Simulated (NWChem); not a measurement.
|  | SMILES | formula | geometry optimised at |
|---|---|---|---|
| A | [CH3][Ge][I] | CH3GeI, singlet | PBE0/def2-SVP |
| B | [GeH2]([SH])[SH] | GeH4S2 | PBE0/def2-SVP |
| C | [CH3][Ge][Cl] | CH3ClGe, singlet | PBE0/def2-SVP |
| D | [SH][HfH2][SH] | HfH4S2 | PBE0/def2-SVP |

Q: Rank by vertical ionisation energy (ΔSCF), lowest first, as NWChem gives it at B3LYP/def2-SVP; def2 core potentials past Kr. Flexible species stand in one conformer each, which need not be the lowest.

A: A (8.62 eV), C (8.99 eV), B (9.20 eV), D (9.82 eV)
